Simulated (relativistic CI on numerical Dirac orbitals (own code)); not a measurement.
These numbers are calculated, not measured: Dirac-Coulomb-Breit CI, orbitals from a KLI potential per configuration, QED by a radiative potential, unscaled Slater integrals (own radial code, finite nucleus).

The strongest absorption lines from the ground level of an ion, among the configurations computed and to levels below about 312 eV (vacuum wavelength in Å, gf): 40.566 (1), 40.622 (18), 40.631 (26), 40.665 (33), 41.041 (0.98), 50.279 (3.4), 50.663 (2.6), 51.066 (2).

(1) Which ion is it?
A. Lv⁴¹⁺
B. Lv³⁹⁺
C. Cn³⁷⁺
D. Lv⁴³⁺

## Answers

(1) A. Lv⁴¹⁺ has 75 electrons and the ground level 4f14 5s2 5p6 5d7 4F_9/2; the strongest line goes to 4f14 5s2 5p6 5d6 5f 4G°_11/2. The pattern of lines fixes the number of electrons, and along that sequence the line energies rise steadily with the charge (about as its square where n changes within one kind of shell, about linearly where n is kept but much faster in heavy ions where fine structure, which grows about as Z⁴, sets the gap, and irregularly where shells cross), which fixes Z. Configurations outside the model, such as inner-shell arrays, can give stronger lines. At this charge energies of transitions that change n are usually good to better than 1 %, and those within a shell (Δn = 0) to a few per cent.

LS names give the leading component of a level, which can be under half, so a name can repeat, a term be missing and a line seem to break the LS rules.

Run time: the run behind this needed 2.5 s of wall time on one thread (processor not recorded).
